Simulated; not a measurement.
The gradient vanishes at this geometry of CH2Si (point group Cs).

```xyz
4

C     -0.7644     0.2540    -0.1021
Si     0.6604    -0.4555     0.3420
H     -1.8381     0.3908    -0.0096
H      1.9586    -0.1149    -0.3140
```
Charge 0, spin multiplicity 1.

Q: Is this stationary point a minimum or a saddle point for PBE-D3(BJ)/def2-TZVP, restricted as run? Give the evidence from the Hessian.

A: Minimum. Modes (cm⁻¹): 350, 584, 745, 1084, 2166, 3212. The finite-difference Hessian keeps the D3 coordination weights fixed. Another start of this set ends 37.4 kcal/mol lower at this level (bonds 2 C–H, 1 C–Si; C2v).
